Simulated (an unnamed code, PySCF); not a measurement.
Energy difference R1 → P1 + P2, each structure at its B3LYP-D3(BJ)/def2-TZVP stationary point, reached from a drawn start (curvature not checked).
R1, F2Fe (SMILES [F][Fe][F]) (charge 0, multiplicity 5):
```xyz
3

Fe     0.000     0.000     0.000
F      1.759    -0.004     0.008
F     -1.759     0.004    -0.008
```
P1, FFe (SMILES [F][Fe]) (charge 0, multiplicity 6):
```xyz
2

Fe    -0.00931    -0.01872    -0.89300
F      0.00931     0.01872     0.89300
```
P2: F atom, charge 0, multiplicity 2.

P less R. No zero-point or thermal terms; open shells are unrestricted; no spin–orbit coupling. The spin states of the d-block species are the ones drawn and need not be the lowest.

Codes used: unnamed code; PySCF for M06-2X. All values are computed, each at the level named.

Question: One of these levels gives 496.4 kJ/mol for the reaction energy. Which?
A. M06-2X/def2-TZVPP
B. B3LYP/def2-TZVPP
C. HF/def2-TZVPP

Answer: A, M06-2X/def2-TZVPP. The others give 353.5 (HF/def2-TZVPP), 560.0 (B3LYP/def2-TZVPP)
